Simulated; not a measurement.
All-electron atom: Lr0.25+ in [Rn] 5f14 6d0.75 7s1 7p1 (fractional occupations, a model configuration).

Method: Dirac Kohn-Sham, PBE, spin-unpolarised, spherical densities, finite nucleus; open shells are shared between the two j in proportion to 2j + 1; Fermi nuclear charge, rms radius 5.95 fm (estimated from 0.836 A^(1/3) + 0.57 fm); computed with a radial shooting solver on a logarithmic mesh with Libxc functionals.

Energy parts (eV):
| part | energy |
|---|---|
| total | -1026585.00 |
| kinetic | 1351045.17 |
| electron-nucleus | -2737470.19 |
| Hartree | 376011.96 |
| exchange-correlation | -16171.94 |

Orbitals (lengths in bohr, moments of r in powers of bohr; <r^-3> diverges for s and p1/2):
orbital,occ.,eigenvalue (eV),<r^4>,<r^-3>
1s1/2,2,-153254.6,1.047e-07,-
2s1/2,2,-29941.53,0.00001332,-
2p1/2,2,-29044.02,7.271e-06,-
2p3/2,4,-22213.95,0.00001720,53710
3s1/2,2,-7821.058,0.0004737,-
3p1/2,2,-7396.609,0.0003909,-
3p3/2,4,-5777.213,0.0007288,14020
3d3/2,4,-5110.729,0.0004474,2523
3d5/2,6,-4807.208,0.0005293,1801
4s1/2,2,-2119.571,0.009119,-
4p1/2,2,-1918.892,0.008986,-
4p3/2,4,-1473.501,0.01552,3936
4d3/2,4,-1157.955,0.01527,681.2
4d5/2,6,-1080.346,0.01757,470.8
4f5/2,6,-664.5888,0.01575,123.9
4f7/2,8,-642.6540,0.01682,114.0
5s1/2,2,-497.8539,0.1443,-
5p1/2,2,-413.0950,0.1640,-
5p3/2,4,-294.8353,0.2879,1037
5d3/2,4,-171.0146,0.4299,155.6
5d5/2,6,-153.7049,0.5058,105.1
5f5/2,6,-16.4245,2.875,15.79
5f7/2,8,-13.7725,3.491,13.99
6s1/2,2,-73.5567,3.465,-
6p1/2,2,-47.7022,5.489,-
6p3/2,4,-29.3114,12.52,146.3
6d3/2,0.3,-4.5469,165.6,7.632
6d5/2,0.45,-3.7661,247.4,4.442
7s1/2,1,-7.6497,245.1,-
7p1/2,0.333333,-3.8352,743.8,-
7p3/2,0.666667,-2.6927,1630,9.309

The highest occupied level is 7p3/2 at -2.693 eV. The density falls to 0.001 e/bohr^3 at r = 5.16 bohr. Summed over all electrons, <r^2> = 96.11 bohr^2, which gives a Langevin (diamagnetic) susceptibility term of -76.1 x 10^-6 cm^3/mol. The electron density at the nucleus is 1.574e+07 e/bohr^3.

Cost: the calculation behind this took 0.19 s of wall time on one thread (processor not recorded).
